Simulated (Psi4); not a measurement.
tellurium hexafluoride (F6Te), singlet, at a GFN2-xTB geometry (all electrons, no relativity); CAM-B3LYP/3-21G (Psi4).

This input is right and runs as meant.

Here is a job for Psi4.
```
memory 2 GB

molecule mol {
0 1
F 
Te 1 1.880953
F  2 1.880953 1 90.000000
F  2 1.880953 3 90.000000 1 90.000000
F  2 1.880953 3 90.000000 4 -180.000000
F  2 1.880953 4 90.000000 3 -90.000000
F  2 1.880953 4 90.000000 6 -90.000000
}

set {
  basis 3-21g
  reference rks
  scf_type pk
}

energy('cam-b3lyp')
print_variables()
```

It converges to -7181.66944 Eh.

Edit:
```diff
-memory 2 GB
+memory 20 MB
```

Task: What does the program do after this edit?

Result: The memory is far too small. The program stops before any SCF cycle: `psi4.driver.p4util.exceptions.ValidationError: set_memory(): Requested 19.1 MiB (20.0 MB); minimum 250 MiB (263 MB). Please, sir, I want some more.`.

Edit:
```diff
 set {
-  basis 3-21g
+  basis 6-311g**
   reference rks
```

Task: What does the program do after this edit?

Result: 6-311G** has no functions for one of the elements. The program stops before any SCF cycle: `psi4.driver.qcdb.exceptions.BasisSetNotFound: BasisSet::construct: Unable to find a basis set for atom 2 for key BASIS among:`.

Edit:
```diff
 F  2 1.880953 3 90.000000 4 -180.000000
-F  2 1.880953 4 90.000000 3 -90.000000
+F  7 1.880953 4 90.000000 3 -90.000000
 F  2 1.880953 4 90.000000 6 -90.000000
```

Task: Predict the outcome of the edited job.

Result: Row 6 of the Z-matrix refers to an atom that comes later. The program stops before any SCF cycle: `Fatal Error: Error finding defined anchor atom 7`.

Edit:
```diff
 F  2 1.880953 4 90.000000 6 -90.000000
-}
```

Task: Predict the outcome of the edited job.

Result: The molecule block isn't closed. The program stops before any SCF cycle: `SyntaxError: '{' was never closed`.
